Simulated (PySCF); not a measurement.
Level of theory: delta-SCF UKS SCAN, pcX-2 on the ionised atom, pcseg-1 elsewhere, spin-free X2C in PySCF 2.14.0. Geometries: PBE0-D3(BJ)/def2-SVP; isolated species, one conformer each. Values against the vacuum level.

(1) Order these sites by rising C 1s binding energy.
A. C2 in `[CH2:1]=[CH:2][C:3]#[C:4][SiH2:5][O:6][CH3:7]`
B. C1 in `[CH3:1][C:2]#[C:3][BH:4][O:5][C:6]([F:7])([F:8])[F:9]`
C. C3 in `[CH3:1][C:2]#[C:3]/[CH:4]=[CH:5]/[O:6][SiH3:7]`
D. C4 in `[CH:1]#[C:2][Si@H:3]1[CH2:4][CH2:5][CH2:6][O:7]1`
E. C2 in `[CH:1]#[C:2][C:3](=[CH2:4])[CH2:5][O:6][SiH3:7]`

(2) Order these sites by rising O 1s binding energy.
A. Oxygen in `CC#CBOC(F)(F)F`
B. Oxygen in `[SiH3]O/C=C/C#CC`
C. Oxygen in `C=CC#C[SiH2]OC`
D. Oxygen in `C#C[Si@H]1CCCO1`
E. Oxygen in `O([SiH3])CC(C#C)=C`

## Answers

(1) C (289.89 eV), D (290.20 eV), E (290.75 eV), A (291.42 eV), B (292.11 eV).

From the lowest up, the atoms are bonded to: C (triple bond) and C (289.89); C, 2 H and Si (290.20); C (triple bond) and C (290.75); C (double bond), C and H (291.42); C and 3 H (292.11).

(2) D (537.64 eV), C (537.91 eV), E (538.23 eV), B (538.58 eV), A (540.07 eV).

From the lowest up, the atoms are bonded to: C and Si (537.64); C and Si (537.91); C and Si (538.23); C and Si (538.58); C and B (540.07).

3 of these hole states are spin-contaminated (⟨S²⟩ up to 0.93, against 0.75; counted from 0.85) and less certain.

Run times: 5 timed runs behind this (inputs of 13 to 15 atoms) needed 1.7 to 7.1 min of wall time each (median 3.8 min), on one thread of Arm Neoverse N1 or Intel Xeon at 2.5 GHz. The hosts were shared with other jobs, which can slow a run.
